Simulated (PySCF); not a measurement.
The group X on NC-X is varied. All species are isolated molecules in the gas phase. One relaxed conformer stands for each flexible species; it need not be the lowest. Strings in code marks are SMILES.

All values below come from PySCF 2.14.0 with B3LYP-D3(BJ)/def2-TZVP. All candidates: neutral, multiplicity 1. B3LYP has the VWN-RPA correlation part, as in Gaussian. Delta-SCF ions had no search for a lower state. 

```json
{
 "dipole_moment": "4.13 D",
 "vertical ionisation energy (Delta-SCF)": "11.51 eV",
 "HOMO": "-9.00 eV"
}
```

Identify which member has these values.
A. `CC(=O)C#N`
B. `CC(C)C#N`
C. `CNC#N`
D. `CN(C)C#N`

B, `CC(C)C#N`. The others give `CC(=O)C#N`: 3.51 D, 11.13 eV, -8.55 eV; `CN(C)C#N`: 4.94 D, 9.28 eV, -6.90 eV; `CNC#N`: 4.90 D, 9.89 eV, -7.28 eV
